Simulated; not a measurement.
A set of 12 reactions (group exchange), with CCSD(T)/CBS values in kJ/mol:

```
                                                                                                         reaction      ΔE
                                                 `B[Se][AlH][CH3]` + `OC1BC1` → `[CH3][AlH][C]1(O)BC1` + `B[SeH]`   112.9
                                                                    `C=C(F)B(O)F` + `CBO` → `OBB(O)F` + `C=C(C)F`    67.7
                                                           `C[Se][InH][Cl]` + GeH₄ → `[Cl][InH][GeH3]` + `C[SeH]`    59.9
                                                                `C[SiH](F)[SnH3]` + CH₄ → `C[SiH](C)[SnH3]` + H–F   131.3
                                    `F[Si](F)(Cl)[NH][GeH2][Cl]` + `CC#N` → `N#C[Si](F)(F)Cl` + `C[NH][GeH2][Cl]`   130.9
                                                                          `OC[Se]CF` + `C=C` → `C=C[Se]CO` + `CF`     0.9
                                          `CC(C)[S][Al]([CH3])[CH3]` + `CCl` → `[CH3][Al]([CH3])[Cl]` + `CSC(C)C`   -77.0
`[SiH3][GeH2][SiH2][GeH2][SiH2][GeH3]` + `[SiH3][GeH3]` → `[SiH3][GeH2][GeH2][SiH2][GeH3]` + `[SiH3][GeH2][SiH3]`   -11.1
                                    `C=CN[SiH2][AlH2]` + `[SiH3][SiH2]Cl` → `C=C[SiH2][SiH2]Cl` + `N[SiH2][AlH2]`    16.7
                                           `[SiH3]BN[SiH3]` + `C[CH2][GeH3]` → `C[CH]([SiH3])[GeH3]` + `BN[SiH3]`   -20.7
                                                       `[OH][Ga]([OH])[Br]` + `CC` → `C[CH2][Ga]([OH])[OH]` + HBr   132.0
                                   `[F][Hf]([F])([Cl])[c]1ccccc1` + Br₂ → `[F][Hf]([F])([Cl])[Br]` + `Brc1ccccc1`  -234.8
```

Isolated molecules relaxed with PBE0-D4/def2-TZVP; ΔE leaves out vibrations. CBS: MP2 limit from def2 TZ/QZ plus the TZ coupled-cluster correction, frozen cores. This one scheme is used for every species. Functionals use def2-TZVPP. def2 core potentials past Kr. For Br, Ga, Ge, Hf, In, Se, Sn outer-core shells are correlated without core-valence functions, which leaves a few kJ/mol of doubt a bond. Scalar relativity is left out up to krypton. One conformer a species, not always the lowest. Close contacts that the SMILES don't draw, and that count in the energies: H···Al 1.94 Å in `B[Se][AlH][CH3]`.

Q: Give the mean, mean absolute and largest difference (level minus CCSD(T)/CBS, kJ/mol) for: PBE-D4, ωB97X-V, ωB97M-V, r2SCAN, PBE0, MP2/def2-TZVPP, SCS-MP2/def2-TZVPP, CCSD/def2-TZVPP, CCSD(T)/def2-TZVPP, MP2/def2-QZVPP, SCS-MP2/def2-QZVPP, HF/CBS(def2), MP2/CBS(def2), CCSD/CBS(def2). (An estimate is asked.)

A: The calculation gave: 
```
             level  mean  mean absolute  largest
            PBE-D4   2.7            7.2     26.2
           ωB97X-V   2.0            4.3     11.5
           ωB97M-V   1.9            4.3     12.4
            r2SCAN   3.6            6.7     23.0
              PBE0   2.4            4.4     17.7
    MP2/def2-TZVPP  -1.3            4.7    -18.5
SCS-MP2/def2-TZVPP  -1.0            3.6      9.7
   CCSD/def2-TZVPP   0.0            2.6      8.0
CCSD(T)/def2-TZVPP   0.1            2.2      5.6
    MP2/def2-QZVPP  -1.3            4.5    -15.5
SCS-MP2/def2-QZVPP  -1.0            3.7      6.8
      HF/CBS(def2)   2.9           11.6     34.4
     MP2/CBS(def2)  -1.4            4.5    -15.3
    CCSD/CBS(def2)  -0.1            2.2     -7.3
```

The largest T1 diagnostic in the set is 0.016, for `C=CN[SiH2][AlH2]` (customary mark 0.02).

CCSD(T)/CBS is a level of theory with its own doubt, and the functionals carry their triple-zeta basis error, so these figures describe this set and don't rank the functionals.

Wall times of runs on species here (2 to 20 atoms): PBE-D4/def2-TZVPP single point (48 runs), 0.2 to 8.5 s each on 2 to 6 threads, plus one NVIDIA H100 GPU for 8 of the runs; B97M-V/def2-TZVPP single point (38 runs), 0.45 to 23 s each on 2 to 6 threads, plus one NVIDIA H100 GPU for 5 of the runs; wB97M-V/def2-TZVPP single point (48 runs), 0.55 to 25 s each on 2 to 6 threads, plus one NVIDIA H100 GPU for 8 of the runs; MP2/def2-QZVPP single point (35 runs), 3.3 to 79 s each on 2 to 6 threads, plus one NVIDIA H100 GPU for 8 of the runs; PBE0-D4/def2-TZVP relaxation (48 runs), 0.76 s to 4.6 min each on 2 to 6 threads, plus one NVIDIA H100 GPU for 8 of the runs; PBE0-D4/def2-TZVP vibrational analysis (35 runs), 1.2 s to 8.1 min each on 2 to 4 threads, plus one NVIDIA H100 GPU for 2 of the runs. They ran on various AMD EPYC, Arm Neoverse and Intel Xeon processors (where recorded). Some hosts and some GPUs were shared, so the times are rough. The program was a development build.
